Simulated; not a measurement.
All-electron atom: Pa II in [Rn] 5f2 7s2. Calculated with a radial shooting solver on a logarithmic mesh with Libxc functionals: scalar-relativistic Kohn-Sham, BLYP, spin-polarised, spherical densities, finite nucleus; open shells are filled with parallel spins first (spin-orbit coupling, left out, can overturn this in heavy ions); Fermi nuclear charge, rms radius 5.6995 fm.

Normalised radial functions P(r) = r R(r), r in bohr:

r	6p up	6p down
0.0008829	0.0017	0.0017
0.001216	0.0028	0.0028
0.001674	0.0046	0.0046
0.002288	0.0076	0.0075
0.00315	0.0126	0.0125
0.004338	0.0206	0.0204
0.005927	0.0328	0.0324
0.008162	0.0515	0.0510
0.01124	0.0778	0.0770
0.01536	0.1100	0.1089
0.02115	0.1433	0.1419
0.02912	0.1605	0.1589
0.03978	0.1356	0.1342
0.05479	0.0419	0.0414
0.07545	-0.1076	-0.1066
0.1031	-0.2167	-0.2145
0.142	-0.1475	-0.1460
0.1955	0.1220	0.1208
0.2671	0.3117	0.3085
0.3678	0.1048	0.1035
0.5024	-0.3356	-0.3324
0.6919	-0.4223	-0.4175
0.9529	0.1084	0.1086
1.302	0.7149	0.7092
1.793	0.8571	0.8541
2.469	0.5524	0.5574
3.373	0.2163	0.2230
4.645	0.0462	0.0491
6.396	0.0046	0.0052
8.738	0.0002	0.0002
12.03	0.0000	0.0000

6p up: eigenvalue -29.710 eV, 4 radial nodes at r = 0.0604, 0.172, 0.397, 0.906 bohr, <r> = 1.85 bohr, 90 % of the charge inside 2.66 bohr. 6p down: eigenvalue -28.854 eV, 4 radial nodes at r = 0.0604, 0.172, 0.397, 0.906 bohr, <r> = 1.86 bohr, 90 % of the charge inside 2.68 bohr.

The run behind this took 0.44 s (wall time) on one thread (processor not recorded).
